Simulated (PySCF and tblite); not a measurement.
Results of a calculation; reference values are marked as such.
5 regioisomers of C₈H₇F₃S₂Si:

```
isomer                                                                                         SMILES
     A  [CH3:1][c:2]1[cH:3][c:4]2[c:5]([SiH3:6])[c:7]([C:8]([F:9])([F:10])[F:11])[s:12][c:13]2[s:14]1
     B  [CH3:1][c:2]1[cH:3][c:4]2[c:5]([C:6]([F:7])([F:8])[F:9])[c:10]([SiH3:11])[s:12][c:13]2[s:14]1
     C  [CH3:1][c:2]1[cH:3][s:4][c:5]2[s:6][c:7]([C:8]([F:9])([F:10])[F:11])[c:12]([SiH3:13])[c:14]12
     D    [CH3:1][c:2]1[s:3][c:4]2[s:5][cH:6][c:7]([C:8]([F:9])([F:10])[F:11])[c:12]2[c:13]1[SiH3:14]
     E  [CH3:1][c:2]1[c:3]([C:4]([F:5])([F:6])[F:7])[s:8][c:9]2[s:10][cH:11][c:12]([SiH3:13])[c:14]12
```

Each isomer is a Boltzmann average at 298.15 K over at most 2 conformers: GFN2-xTB geometries, energies B3LYP/def2-SVP (D3(BJ) added where defined), GFN2-xTB thermal terms. Programs: PySCF with density fitting and tblite.

Question: Rank the isomers by free energy at 298.15 K.

Answer: 
| isomer | ΔG (kcal/mol) | ΔE, lowest conformer | conformers | largest weight % | rms dipole (D) |
| --- | --- | --- | --- | --- | --- |
| B | 0.0 | 0.0 | 1 | 100 | 2.20 |
| E | 1.8 | 2.0 | 1 | 100 | 2.92 |
| D | 2.5 | 1.9 | 1 | 100 | 2.32 |
| A | 2.9 | 3.1 | 1 | 100 | 3.58 |
| C | 3.7 | 3.6 | 1 | 100 | 3.10 |

At least one structure keeps an imaginary mode at the tight-binding level.

Cost: the run behind this (21 atoms in its input) needed 17 min of wall time on one thread of Arm Neoverse V1, with a peak memory of 1.4 GiB. The host was shared with other jobs.
